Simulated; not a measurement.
Starting geometry of a relaxation: Si2Br6, start arrangement: two monomers face to face.

```xyz
8

Si     0.0000     0.0000    -1.6100
Si     0.0000     0.0000     1.6100
Br     2.3100     0.0000    -1.6100
Br    -1.1550     2.0005    -1.6100
Br    -1.1550    -2.0005    -1.6100
Br     1.1550     2.0005     1.6100
Br    -2.3100     0.0000     1.6100
Br     1.1550    -2.0005     1.6100
```
Charge 0, spin multiplicity 1.

Problem. Does this structure survive relaxation with PBE0/def2-SVP, restricted as run, and what comes out?

Solution. After 7 energy evaluations the energy has fallen by 104.1 kcal/mol and the atoms rearrange to a network that is three-dimensional, 7 bonds (6 Br with 1 neighbour, 2 Si with 4 neighbours), SMILES Br[Si](Br)(Br)[Si](Br)(Br)Br. Against the start: Newly counted as bonds: Si1–Si2 (3.22 → 2.34 Å). The end point (D3d): very flat minimum (lowest mode 14 cm⁻¹; its symmetry is not resolved).

Final geometry:
```xyz
8

Si     0.0000     0.0000    -1.1721
Si     0.0000     0.0000     1.1721
Br     2.0921     0.0000    -1.8893
Br    -1.0460     1.8118    -1.8893
Br    -1.0460    -1.8118    -1.8893
Br     1.0460     1.8118     1.8893
Br    -2.0921     0.0000     1.8893
Br     1.0460    -1.8118     1.8893
```

Bonds are judged by distance (1.2 times the sum of covalent radii, 1.32 for bridging hydrogen, 1.5 where pieces are held stiffly; atoms across a flat four-ring of two O, N, S or halogen bridges, and doubly bridged s-block atoms, are not joined).
